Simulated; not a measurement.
`CN([SiH3])B[SiH3]` + `CCB(O)S` → `CCB(S)O[SiH3]` + `BN(C)[SiH3]`  (cleavage of the Si–B bond)

Calculated with an electronic-structure code (gas phase, PBE0-D4/def2-TZVP geometries, no zero-point term in ΔE). CCSD(T)/CBS adds triple-zeta CCSD(T) − MP2 to the extrapolated MP2 energy (def2 sets, frozen cores). One conformer a species, not always the lowest.

```
             level  ΔE (kcal/mol)
    MP2/def2-QZVPP          -27.4
SCS-MP2/def2-QZVPP          -28.4
```

Task: What does CCSD(T)/CBS give? (Best estimate.)

Result: The calculation gave: -25.5 kcal/mol. The listed levels differ from it by -1.9, -2.9 kcal/mol.

Largest T1 diagnostic among the species: 0.013.

From PBE to PBE0 (25 % exact exchange), in def2-TZVPP and without D4, ΔE moves by −2.0 kcal/mol. In def2-TZVPP, CCSD(T) changes the Hartree–Fock value by +7.3 kcal/mol (the triples alone add +1.0 kcal/mol) and MP2 changes it by +5.5 kcal/mol.

CCSD(T)/CBS has its own doubt, a few kJ/mol and more with outer-core shells, so smaller differences from it don't rank the levels.

Wall-clock times of runs on species here: CCSD(T)/def2-TZVPP single point (4 runs), 6 s to 11 min each. They ran on 2 to 4 threads of various AMD EPYC and Arm Neoverse processors (where recorded), plus one NVIDIA H100 GPU for one of the runs. Some shared hosts and GPUs; development build.
